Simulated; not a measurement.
Reactions of `OC=C[SiH2]Cl`.

Computed with an electronic-structure code on PBE0-D4/def2-TZVP structures; ΔE is electronic, products minus reactants. CCSD(T)/CBS is the MP2 limit (def2-TZVPP, def2-QZVPP) plus CCSD(T) − MP2 in def2-TZVPP, frozen cores. This one scheme is used for every species. Double bonds are as drawn, so ΔE can hold a change between cis and trans. Functionals use def2-TZVPP. Elements past krypton have def2 core potentials. For I outer-core shells are correlated without core-valence functions, which leaves a few kJ/mol of doubt a bond. One conformer a species, not always the lowest.

```
                                                                   reaction  CCSD(T)/CBS(def2) (eV)
                            `O/C=C/[SiH2]Cl` + NH₃ → `N/C=C/[SiH2]Cl` + H₂O                       ?
                `O/C=C/[SiH2]Cl` + `O[SiH3]` → `O/C=C/[SiH2]O` + `[SiH3]Cl`                       ?
                             `O/C=C/[SiH2]Cl` + HI → `O/C=C\I` + `[SiH3]Cl`                    0.48
                        `O/C=C/[SiH2]Cl` + `CBO` → `O/C=C/[SiH2]O` + `CBCl`                    0.52
`O/C=C/[SiH2]Cl` + `[SiH3]C[SiH2]Cl` → `O/C=C/[SiH2][SiH3]` + `ClC[SiH2]Cl`                    1.89
   `O/C=C/[SiH2]Cl` + `O=C=[N][AlH2]` → `O=C=N[SiH2]Cl` + `O/C=[CH]\[AlH2]`                    0.47
```

Fill in the missing values. (Best estimate.)

The program gave: `O/C=C/[SiH2]Cl` + NH₃ → `N/C=C/[SiH2]Cl` + H₂O: -0.27 eV; `O/C=C/[SiH2]Cl` + `O[SiH3]` → `O/C=C/[SiH2]O` + `[SiH3]Cl`: -0.02 eV.

Largest T1 diagnostic: 0.016, for `O=C=[N][AlH2]`.

Wall-clock times of runs on species here (2 to 13 atoms): PBE0-D4/def2-TZVPP single point (17 runs), 0.2 to 7.5 s each; PBE0-D4/def2-TZVP vibrational analysis (13 runs), 0.8 s to 4 min each. They ran on 2 to 4 threads of various AMD EPYC, Arm Neoverse and Intel Xeon processors (where recorded). Some hosts were shared with other jobs. The program was a development build.
